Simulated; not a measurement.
Start from `B[CH2][AlH][CH3]` and change one atom or group to get `[CH3][AlH][CH2][TeH]`.

PBE0-D4/def2-TZVP geometries, multiplicity 1. Each molecule was computed in one conformer, which needn't be the lowest.

Elements past krypton have def2 core potentials.

| property | `B[CH2][AlH][CH3]` |
| --- | --- |
| size of the dipole moment (B3LYP/def2-TZVPP) / D | 1.51 |
| size of the dipole moment (ωB97M-V/def2-TZVPP) / D | 1.50 |
| LUMO energy (PBE/def2-TZVPP) / eV | -2.54 |
| size of the dipole moment (PBE/def2-TZVPP) / D | 1.62 |
| HOMO–LUMO gap (PBE/def2-TZVPP) / eV | 4.31 |
| HOMO energy (PBE/def2-TZVPP) / eV | -6.86 |

(1) What does the change do to each property? (Estimate.)

Answers

(1) The program gave:
```
                                          property  `[CH3][AlH][CH2][TeH]`  shift
  size of the dipole moment (B3LYP/def2-TZVPP) / D                    1.34  -0.17
size of the dipole moment (ωB97M-V/def2-TZVPP) / D                    1.32  -0.18
                 LUMO energy (PBE/def2-TZVPP) / eV                   -1.85   0.69
    size of the dipole moment (PBE/def2-TZVPP) / D                    1.44  -0.18
               HOMO–LUMO gap (PBE/def2-TZVPP) / eV                    3.74  -0.57
                 HOMO energy (PBE/def2-TZVPP) / eV                   -5.59   1.27
```

With PBE0 the HOMO rises by 1.41 eV and the LUMO rises by 0.67 eV, so the gap narrows by about 0.74 eV. PBE moves the HOMO by 1.27 eV and ωB97M-V by 1.55 eV. Dipoles are sizes alone; their direction can turn.

B3LYP here is the variant with VWN-RPA as its local correlation; programs differ in this.

Spin–orbit coupling is left out; it splits and shifts lone-pair levels of the heavy atoms by tenths of an eV.

Positive LUMOs are unbound, so they and the gaps depend on the basis.

Wall-clock times of runs on species here (11 to 12 atoms): PBE0-D4/def2-TZVPP single point (2 runs), 1.5 to 3.4 s each on 2 to 4 threads; B97M-V/def2-TZVPP single point, 4.5 s on 2 threads; wB97M-V/def2-TZVPP single point (2 runs), 6 to 14 s each on 2 to 4 threads; PBE0-D4/def2-TZVP relaxation (2 runs), 21 to 32 s each on 2 to 4 threads; PBE0-D4/def2-TZVP vibrational analysis, 74 s on 2 threads. They ran on AMD EPYC 9R45 or Arm Neoverse V1. The hosts were shared, so the times are rough. The program was a development build.
